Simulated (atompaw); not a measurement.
# Pseudopotential generation for Al: PAW (atompaw), PBEsol, scalar-relativistic.

atompaw 4.2.0.5 was run on this input:

```
Al 13
GGA-PBESOL scalarrelativistic loggrid 1500 logderivrange -3 5 201
3 3 0 0 0 0
3 1 1
0 0 0
c
c
v
c
v
1
2.40 2.25 1.75 2.05
y
0.6
n
y
2.25
n
custom rrkj vanderbiltortho sinc
bessel
2.40
1.65
2.40
2.40
PWSCFOUT
UPFDX 0.0125d0 UPFXMIN -7.d0 UPFZMESH 13.d0
END
```

Command:

```bash
atompaw < Al.input > Al.log
```

The program printed (summary file):

```
Completed calculations for Al (AE)

 Exchange-correlation type: GGA, Perdew-Burke-Ernzerhof modified (PBEsol)

 Radial integration grid is logarithmic
 r0 =   6.0512684E-04 h =   7.8666489E-03   n =      1500 rmax =   8.0000000E+01

 Scalar relativistic calculation

 AEatom converged in  31 iterations
   nz     =  13.00
   delta  =       3.939877014621E-17

 All Electron Orbital energies:
  n  l      occupancy      energy
  1  0      2.0000000E+00 -1.1082375E+02
  2  0      2.0000000E+00 -7.9266217E+00
  3  0      2.0000000E+00 -5.6704575E-01
  2  1      6.0000000E+00 -5.1110552E+00
  3  1      1.0000000E+00 -1.9768052E-01

 Total energy
   Total                    :     -484.39227473549624

 ---
 Completed calculations for Al (SC)

 Exchange-correlation type: GGA, Perdew-Burke-Ernzerhof modified (PBEsol)

 Radial integration grid is logarithmic
 r0 =   6.0512684E-04 h =   7.8666489E-03   n =      1500 rmax =   8.0000000E+01

 Scalar relativistic calculation

 SCatom converged in   1 iterations
   nz     =  13.00
   delta  =       3.860402125259E-19

 Valence Electron Orbital energies:
  n  l      occupancy      energy
   3  0      2.0000000E+00 -5.6704575E-01
   3  1      1.0000000E+00 -1.9768052E-01

 Total energy
   Total                    :     -484.39227473549249
   Valence                  :      -38.21433271620010

 PAW parameters:
       lmax =            1
         rc =    2.4136129251158902
        irc =         1055
   rc_shape =    2.2663606056514092
    rc_vloc =    1.7618529891106398
    rc_core =    2.0621498754188852
   Vloc: truncated form - Vps(r)=A.sin(qr)/r for r<rc
   Projector type: RRKJ pseudization + Vanderbilt ortho.
   Sinc^2 compensation charge shape zeroed at   2.2664E+00

 Number of basis functions     4
 No.   n  nodes  l      Energy         Cp coeff         Occ
  1    3    2    0   -0.5670458E+00 -0.1078438E+02  0.2000000E+01
  2  999    3    0    0.6000000E+00 -0.8052535E+00  0.0000000E+00
  3    3    1    1   -0.1976805E+00  0.5575178E+02  0.1000000E+01
  4  999    2    1    0.2250000E+01  0.1261622E+00  0.0000000E+00

 Eigenvalues of overlap operator (in the basis of projectors):
    1        1.84209817E-02
    2        3.13142424E-02
    3        1.73337997E+01
    4        1.96317341E+02

 Orbital leakage outside PAW augmentation regions
   orb  is_core?  %out_of_sphere
   1 0    T           0.00
   2 0    T           0.01
   3 0    F          49.46
   2 1    T           0.03
   3 1    F          73.07

 Summary of PAW energies
   Total valence energy     :    -38.21433620960712
   Smooth energy            :      2.57694567747405
   One center               :    -40.79128188708117
   Smooth kinetic           :      1.34692950932745
   Vloc energy              :      0.24215750337097
   Smooth exch-corr         :     -1.58876955300143
   One-center xc            :    -34.25946894639615
```

The run took about 2.4 s on one core of a shared server CPU.
